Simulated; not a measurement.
Species: the aluminium ion Al4+. Configuration: [He] 2s2 2p5. Calculated with a radial shooting solver on a logarithmic mesh with Libxc functionals: scalar-relativistic Kohn-Sham, RPBE, spin-polarised, spherical densities, finite nucleus; open shells are filled with parallel spins first; Fermi nuclear charge, rms radius 3.061 fm.

Normalised radial functions P(r) = r R(r), r in bohr:

r,2s down,2p up,2p down
0.01099,0.2338,0.0084,0.0083
0.01229,0.2568,0.0104,0.0103
0.01385,0.2833,0.0130,0.0129
0.0155,0.3098,0.0161,0.0160
0.01747,0.3398,0.0202,0.0200
0.01954,0.3692,0.0249,0.0247
0.02204,0.4019,0.0311,0.0309
0.02465,0.4333,0.0382,0.0380
0.02779,0.4671,0.0476,0.0472
0.03108,0.4984,0.0582,0.0578
0.03505,0.5304,0.0722,0.0716
0.0392,0.5580,0.0879,0.0872
0.0442,0.5838,0.1082,0.1074
0.04983,0.6037,0.1327,0.1317
0.05574,0.6154,0.1600,0.1588
0.06284,0.6183,0.1945,0.1931
0.07029,0.6099,0.2325,0.2307
0.07925,0.5864,0.2798,0.2777
0.08864,0.5487,0.3307,0.3282
0.09995,0.4891,0.3929,0.3900
0.1118,0.4136,0.4584,0.4549
0.126,0.3102,0.5362,0.5321
0.141,0.1922,0.6155,0.6107
0.159,0.0436,0.7066,0.7010
0.1778,-0.1138,0.7956,0.7892
0.2005,-0.2982,0.8929,0.8856
0.2242,-0.4799,0.9826,0.9745
0.2528,-0.6768,1.0737,1.0647
0.2828,-0.8544,1.1496,1.1403
0.3188,-1.0274,1.2162,1.2069
0.3566,-1.1627,1.2597,1.2509
0.4021,-1.2697,1.2817,1.2740
0.4497,-1.3266,1.2760,1.2698
0.5071,-1.3367,1.2398,1.2357
0.5717,-1.2936,1.1724,1.1708
0.6395,-1.2088,1.0837,1.0844
0.721,-1.0784,0.9654,0.9687
0.8064,-0.9306,0.8394,0.8449
0.9093,-0.7582,0.6957,0.7032
1.017,-0.5976,0.5618,0.5705
1.147,-0.4389,0.4271,0.4365
1.283,-0.3117,0.3161,0.3252
1.446,-0.2024,0.2167,0.2245
1.617,-0.1260,0.1433,0.1496
1.824,-0.0697,0.0854,0.0899
2.04,-0.0367,0.0488,0.0518
2.3,-0.0166,0.0244,0.0262
2.572,-0.0071,0.0116,0.0126
2.9,-0.0025,0.0047,0.0051
3.244,-0.0008,0.0018,0.0020
3.658,-0.0002,0.0005,0.0006
4.091,-0.0001,0.0002,0.0002
4.613,0.0000,0.0000,0.0000
5.16,0.0000,0.0000,0.0000
5.818,0.0000,0.0000,0.0000

2s down: eigenvalue -174.88 eV, 1 radial node at r = 0.164 bohr, <r> = 0.605 bohr, 90 % of the charge inside 0.949 bohr. 2p up: eigenvalue -140.13 eV, 0 radial nodes, <r> = 0.564 bohr, 90 % of the charge inside 0.940 bohr. 2p down: eigenvalue -136.87 eV, 0 radial nodes, <r> = 0.569 bohr, 90 % of the charge inside 0.950 bohr.

Cost: the calculation behind this took 0.09 s on one thread (processor not recorded).
